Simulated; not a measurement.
Computed with an electronic-structure code on PBE0-D4/def2-TZVP structures; ΔE is electronic, products minus reactants. CCSD(T)/CBS is the MP2 limit (def2-TZVPP, def2-QZVPP) plus CCSD(T) − MP2 in def2-TZVPP, frozen cores. DFT in def2-TZVPP. B3LYP here is the variant with VWN-RPA as its local correlation; programs differ in this. For Ge outer-core shells are correlated without core-valence functions, which leaves a few kJ/mol of doubt a bond. Scalar relativity is left out up to krypton. Each species was taken in one conformer, which may not be the lowest.

Consider the cleavage of the Ge–Si bond: `F[C@H]1O[Si@H]1[GeH3]` + `C[SiH2]N` → `C[SiH2][NH][GeH3]` + `FC1O[SiH2]1`.

`F[C@H]1O[Si@H]1[GeH3]`:

Z-matrix (Å, degrees):
```
C
O 1 1.409
Si 1 1.827 2 61.5
F 1 1.362 2 112.7 3 113.9
H 1 1.089 2 114.0 3 -120.9
Ge 3 2.369 1 120.7 2 98.5
H 3 1.485 1 120.4 2 -95.7
H 6 1.531 3 109.3 1 -6.7
H 6 1.536 3 109.8 1 -127.4
H 6 1.536 3 108.9 1 113.6
```

`C[SiH2]N`:

Cartesian coordinates in Å:
```
C -0.907 -0.364 -1.001
Si 0.326 -0.458 0.403
N 0.937 1.041 0.986
H -1.230 -1.367 -1.296
H -0.470 0.119 -1.879
H -1.794 0.204 -0.710
H 1.498 -1.255 -0.054
H -0.326 -1.137 1.556
H 1.604 1.569 0.448
H 0.362 1.647 1.547
```

`C[SiH2][NH][GeH3]`:

Cartesian coordinates in Å:
```
C 1.981 -0.140 -1.143
Si 0.635 -0.745 -0.001
N -0.345 0.551 0.570
Ge -2.170 0.559 0.780
H 2.592 -0.976 -1.494
H 1.558 0.369 -2.011
H 2.644 0.561 -0.627
H 1.285 -1.510 1.107
H -0.290 -1.674 -0.708
H 0.124 1.307 1.049
H -2.753 -0.355 -0.307
H -2.664 2.007 0.613
H -2.596 0.047 2.172
```

`FC1O[SiH2]1`:

```xyz
7

F    -1.756    0.646   -0.610
C    -0.881    0.034    0.232
O    -0.260   -1.096   -0.356
Si    0.909    0.080   -0.088
H    -1.383   -0.182    1.175
H     1.440    0.758   -1.286
H     1.930   -0.240    0.932
```

CCSD(T)/CBS gives +10.8 kJ/mol.

Q: Another level gave +28.8 kJ/mol. Which?
A. r2SCANh/def2-TZVPP
B. CAM-B3LYP-D4/def2-TZVPP
C. B3LYP-D4/def2-TZVPP
D. PBE/def2-TZVPP

A: D. PBE 28.8, B3LYP-D4 14.1, CAM-B3LYP-D4 9.7, r2SCANh 18.5 kJ/mol.

Largest T1 diagnostic among the species: 0.015.

At CCSD(T), def2-SVP lies −13.2 kJ/mol from the extrapolated value and def2-TZVPP −4.4 kJ/mol. From BLYP to BHLYP (50 % exact exchange), in def2-TZVPP and without D4, ΔE moves by −11.7 kJ/mol. In def2-TZVPP, CCSD(T) changes the Hartree–Fock value by +12.0 kJ/mol (the triples alone add +1.3 kJ/mol) and MP2 changes it by +7.8 kJ/mol.

CCSD(T)/CBS has its own doubt, a few kJ/mol and more with outer-core shells, so smaller differences from it don't rank the levels.

Wall-clock times of runs on species here (7 to 13 atoms): PBE0-D4/def2-TZVPP single point (4 runs), 2.2 to 3.9 s each; CAM-B3LYP-D4/def2-TZVPP single point (4 runs), 2.6 to 4.5 s each; CCSD(T)/def2-SVP single point (4 runs), 1.9 to 9.5 s each; MP2/def2-QZVPP single point (4 runs), 13 to 29 s each; PBE0-D4/def2-TZVP vibrational analysis (4 runs), 78 s to 3 min each; CCSD(T)/def2-TZVPP single point (4 runs), 45 s to 4.4 min each. They ran on 2 to 4 threads of Arm Neoverse V1 or Arm Neoverse V2 (where recorded). Some hosts were shared with other jobs. The program was a development build.
